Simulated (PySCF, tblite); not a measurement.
Isomers of C4H6F4, one GFN2-xTB conformer each. Single-point energies are computed at PBE0/pcSseg-1 (PySCF, gas phase, no added dispersion term), electronic only.

Question: Rank them by PBE0/pcSseg-1 energy, lowest first (kcal/mol).
A. `[CH3:1][C@:2]([F:3])([CH2:4][F:5])[CH:6]([F:7])[F:8]` with C1–C2–C4–F5 -170°, C1–C2–C6–F7 68°
B. `[F:1][CH2:2][CH2:3][CH2:4][C:5]([F:6])([F:7])[F:8]` with F1–C2–C3–C4 -64°, C2–C3–C4–C5 -81°
C. `[F:1][CH2:2][C@@H:3]([F:4])[C@@H:5]([F:6])[CH2:7][F:8]` with F1–C2–C3–F4 -70°, C2–C3–C5–F6 59°, C3–C5–C7–F8 -50°
D. `[F:1][CH2:2][C@@H:3]([F:4])[C@H:5]([F:6])[CH2:7][F:8]` with F1–C2–C3–F4 -83°, C2–C3–C5–F6 171°, C3–C5–C7–F8 38°
E. `[CH3:1][C@@H:2]([F:3])[C:4]([F:5])([F:6])[CH2:7][F:8]` with C1–C2–C4–F5 -51°, C2–C4–C7–F8 -51°
F. `[CH3:1][C@H:2]([F:3])[CH2:4][C:5]([F:6])([F:7])[F:8]` with C1–C2–C4–C5 -73°

Answer: F (0.0), B (2.4), E (14.8), A (15.7), C (26.9), D (28.4).

As drawn, the lowest has two fluorines on one carbon, which the highest lacks. Neighbours under 2.5 kcal/mol apart (C[C@H](F)CC(F)(F)F and FCCCC(F)(F)F; C[C@@H](F)C(F)(F)CF and C[C@](F)(CF)C(F)F; FC[C@@H](F)[C@@H](F)CF and FC[C@@H](F)[C@H](F)CF) can change places with a better method, another conformer or zero-point energy. FC[C@@H](F)[C@@H](F)CF and FC[C@@H](F)[C@H](F)CF are stereoisomers, 1.5 kcal/mol apart in the conformers taken. GFN2-xTB itself gives, in the same order: 0.0, 1.1, 10.4, 10.3, 16.1, 16.1. Both levels put the same isomer lowest; measured from each level's own lowest isomer, the values differ by up to 12.3 kcal/mol (FC[C@@H](F)[C@H](F)CF: 16.1 against 28.4).

Question: Which frontier levels, dipoles and rotational constants go with these structures?

Answer: 
```json
{"SMILES": "C[C@H](F)CC(F)(F)F", "HOMO (eV, PBE0/pcSseg-1)": "-9.72", "LUMO (eV)": "1.53", "dipole (D)": "0.84", "A, B, C (MHz)": "3518, 1242, 1125"}
{"SMILES": "FCCCC(F)(F)F", "HOMO (eV, PBE0/pcSseg-1)": "-9.59", "LUMO (eV)": "1.38", "dipole (D)": "1.98", "A, B, C (MHz)": "3785, 1126, 1087"}
{"SMILES": "C[C@@H](F)C(F)(F)CF", "HOMO (eV, PBE0/pcSseg-1)": "-9.31", "LUMO (eV)": "1.62", "dipole (D)": "0.46", "A, B, C (MHz)": "2478, 1763, 1421"}
{"SMILES": "C[C@](F)(CF)C(F)F", "HOMO (eV, PBE0/pcSseg-1)": "-9.35", "LUMO (eV)": "1.45", "dipole (D)": "2.25", "A, B, C (MHz)": "2443, 1767, 1433"}
{"SMILES": "FC[C@@H](F)[C@@H](F)CF", "HOMO (eV, PBE0/pcSseg-1)": "-9.33", "LUMO (eV)": "1.66", "dipole (D)": "0.00", "A, B, C (MHz)": "3137, 1364, 1102"}
{"SMILES": "FC[C@@H](F)[C@H](F)CF", "HOMO (eV, PBE0/pcSseg-1)": "-9.42", "LUMO (eV)": "1.45", "dipole (D)": "1.72", "A, B, C (MHz)": "2240, 1776, 1221"}
```

Question: What happens when harmonic zero-point energies from GFN2-xTB frequencies are added?

Answer: 
| SMILES | ZPE (kcal/mol) | electronic (kcal/mol) | with ZPE (kcal/mol) |
| --- | --- | --- | --- |
| C[C@H](F)CC(F)(F)F | 61.5 | 0.0 | 0.0 |
| FCCCC(F)(F)F | 62.0 | 2.4 | 2.9 |
| C[C@@H](F)C(F)(F)CF | 61.2 | 14.8 | 14.5 |
| C[C@](F)(CF)C(F)F | 61.3 | 15.7 | 15.4 |
| FC[C@@H](F)[C@@H](F)CF | 61.6 | 26.9 | 26.9 |
| FC[C@@H](F)[C@H](F)CF | 61.7 | 28.4 | 28.6 |

The zero-point energies span 0.8 kcal/mol. The order is unchanged.

Wall-clock times with 14 atoms in the input: PBE0/pcSseg-1 NMR shielding in PySCF (6 runs), 22 to 74 s each. They ran on one thread of various Arm Neoverse and Intel Xeon processors. Each time covers all that its run computed. The hosts were shared with other jobs, which can slow a run.
